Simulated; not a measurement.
**Cost against result**

Saddle point of C₂H₉BO₂S, closed shell (C₂H₇BO₂S ([CH3][O][B]([SH])[O][CH3]) + H₂ → C₂H₇BO₂ ([CH3][O][BH][O][CH3]) + H₂S; bonds formed: B1–H8, S2–H7; bonds broken: B1–S2, H7–H8), PBE0-D4/def2-TZVP structure:

```xyz
15
angstrom
B 0.2592 -0.3220 -0.2167
S 1.8659 -1.5920 0.3529
O -0.0569 -0.7673 -1.4790
C -0.9442 0.0216 -2.2409
O -0.7030 -0.1229 0.7476
C -0.4102 0.5244 1.9534
H 1.6995 -0.0206 -0.0016
H 1.0463 0.7914 -0.2714
H 1.8056 -1.2877 1.6599
H -1.1094 -0.4867 -3.1911
H -0.5212 1.0136 -2.4422
H -1.9044 0.1452 -1.7310
H 0.0627 -0.1605 2.6681
H 0.2546 1.3849 1.8011
H -1.3445 0.8787 2.3908
```

Barriers are electronic and count from the start structure reached by relaxing down the imaginary mode.

Basis: as named in each row; cores frozen in the correlated methods. B3LYP uses VWN-RPA correlation. Extrapolation: Hartree–Fock as exp(−7.88 √X), correlation as X^−2.97.

Times are rough, for one single point on 2 threads of a shared host (AMD EPYC 7R13), with one NVIDIA H100 (or a share of it) where marked.

The estimate by CCSD(T) at an estimated basis limit (MP2 extrapolated from triple and quadruple zeta, plus CCSD(T) − MP2 in triple zeta) is 2.137 eV.

```
      method       basis   time (s)  barrier (eV)  method less estimate
          HF      STO-3G    under 1         4.013                 1.876
      PBE-D4      STO-3G    under 1         2.787                 0.650
       SPW92    def2-SVP          1         1.259                -0.878
    B3LYP-D4       6-31G          2         2.396                 0.259
      PBE-D4    def2-SVP          2         1.613                -0.524
     PBE0-D4    def2-SVP          2         1.778                -0.359
       SPW92  def2-TZVPP          3         1.362                -0.775
     BLYP-D4  def2-TZVPP          4         1.962                -0.175
      PBE-D4  def2-TZVPP          5         1.713                -0.424
         MP2  def2-QZVPP   7 (H100)         2.107                -0.030
     PBE0-D4  def2-TZVPP          7         1.860                -0.277
    B3LYP-D4  def2-TZVPP          7         2.057                -0.080
    BHLYP-D4  def2-TZVPP          7         2.248                 0.110
   r2SCAN-D4  def2-TZVPP          8         1.853                -0.284
     wB97M-V    def2-SVP          8         1.937                -0.200
CAM-B3LYP-D4  def2-TZVPP          9         2.115                -0.022
  r2SCAN0-D4  def2-TZVPP         10         1.951                -0.186
  RPA on PBE  def2-TZVPP         15         2.139                 0.002
      B97M-V  def2-TZVPP         16         1.957                -0.180
     CCSD(T)  def2-TZVPP  16 (H100)         2.137                 0.000
     wB97X-V  def2-TZVPP         17         2.116                -0.021
      B2PLYP  def2-TZVPP         17         2.122                -0.015
    PBE-QIDH  def2-TZVPP         17         2.016                -0.121
     wB97M-V  def2-TZVPP         18         2.083                -0.054
     CCSD(T)    def2-SVP         25         2.158                 0.021
```

All methods are single points on the PBE0-D4 structures.

T1 diagnostic: at most 0.013.

Labels in which every atom is bracketed show which atoms are joined, not bond orders.
